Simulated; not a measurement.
Candidate structures and what became of them. F2H2OSi2. Multiplicity 1 throughout.

Level of theory: PBE/def2-TZVP, restricted as run.

|  | start | first stationary point | final structure | point group | ΔE (kcal/mol) |
|---|---|---|---|---|---|
| A | F[Si]1(F)O[SiH2]1 | minimum | same bonds | Cs | 0.3 |
| B | F[Si@H]1O[Si@@H]1F | minimum | same bonds | C2 | 0.0 |
| C | O=[Si](F)[SiH2]F | minimum | same bonds | Cs | 18.7 |
| D | O[Si][SiH](F)F | minimum | same bonds | C1 | 23.3 |
| E | O[Si@H](F)[Si]F | minimum | same bonds | C1 | 30.0 |

ΔE is the electronic energy of the final structure above the lowest one found. Bonds are judged by distance (1.2 times the sum of covalent radii, 1.32 for bridging hydrogen, 1.5 where pieces are held stiffly; atoms across a flat four-ring of two O, N, S or halogen bridges, and doubly bridged s-block atoms, are not joined). An optimiser finds the nearest stationary point, so a lower structure may exist. Each isomer stands in the conformation that its start led to.
